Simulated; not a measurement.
`C[S][Ge]([CH3])([F])[F]` + H₂O → `[CH3][Ge]([OH])([F])[F]` + CH₃SH at 500 K and 1 bar (formal hydrolysis of a Ge–S bond).

Program: an electronic-structure code. Geometries: PBE0-D4/def2-TZVP. ΔE: electronic, gas phase. CCSD(T)/CBS is the MP2 limit (def2-TZVPP, def2-QZVPP) plus CCSD(T) − MP2 in def2-TZVPP, frozen cores. This one scheme is used for every species. For Ge outer-core shells are correlated without core-valence functions, which leaves a few kJ/mol of doubt a bond. Scalar relativity is left out up to krypton. One conformer a species, not always the lowest.

```tsv
species	CCSD(T)/CBS energy (Eh)	H − E (kJ/mol)	S (J/(mol·K))
`C[S][Ge]([CH3])([F])[F]`	-2753.31091	271.3	490.8
H₂O	-76.37941	73.2	206.3
`[CH3][Ge]([OH])([F])[F]`	-2391.46120	192.5	420.6
CH₃SH	-438.22835	145.1	283.7
```

H − E and S are ideal-gas, rigid-rotor, harmonic terms from PBE0-D4/def2-TZVP, for one conformer and one mirror image of each species. 1 Eh = 2625.50 kJ/mol, R = 8.31446 J/(mol·K).

**Question.** By hand: ΔE, ΔH, ΔS and ΔG.

**Answer.** ΔE = (-2391.46120) + (-438.22835) − (-2753.31091) − (-76.37941) = 0.00077 Eh = 2.0 kJ/mol. Δ(H − E) = 192.5 + 145.1 − 271.3 − 73.2 = -6.9, so ΔH = -4.9 kJ/mol. ΔS = 420.6 + 283.7 − 490.8 − 206.3 = 7.2 J/(mol·K). ΔG = -4.9 − 500 × (7.2)/1000 = -8.5 kJ/mol.

**Question.** By hand: the equilibrium constant, and the temperature at which ΔG would vanish if ΔH and ΔS stayed fixed.

**Answer.** log₁₀ K = −ΔG/(RT ln 10) = 0.9. ΔH and −TΔS have one sign here, so there is no such temperature.

TΔS isn't small against ΔH here. A doubt of 5 kJ/mol in ΔE shifts log₁₀ K by 0.5 here. Other conformers and mirror images would add mixing entropy, several J/(mol·K) or more a flexible species. Modes under 60 cm⁻¹, often nearly free rotors, make the harmonic entropy too high. These are equilibria of isolated gas molecules and say nothing of rates. Largest T1 diagnostic: 0.012 (customary marks: 0.02 for closed shells, 0.045 for open ones).

ΔS is within the doubt of such terms, so its sign, and with it that verdict, could turn.

Wall times of runs on species here (3 to 12 atoms): PBE0-D4/def2-TZVPP single point (4 runs), 0.2 to 3.3 s each on 2 to 4 threads, plus one NVIDIA H100 GPU for one of the runs; CCSD(T)/def2-QZVPP single point (2 runs), 1.4 to 14 s each on 2 to 4 threads; MP2/def2-QZVPP single point (2 runs), 10 to 16 s each on 3 to 4 threads, plus one NVIDIA H100 GPU for one of the runs; PBE0-D4/def2-TZVP vibrational analysis (4 runs), 0.8 s to 2.1 min each on 2 to 4 threads, plus one NVIDIA H100 GPU for one of the runs. The processor was Intel Xeon 6975P-C (where recorded). Some hosts and some GPUs were shared with other jobs. The program was a development build.
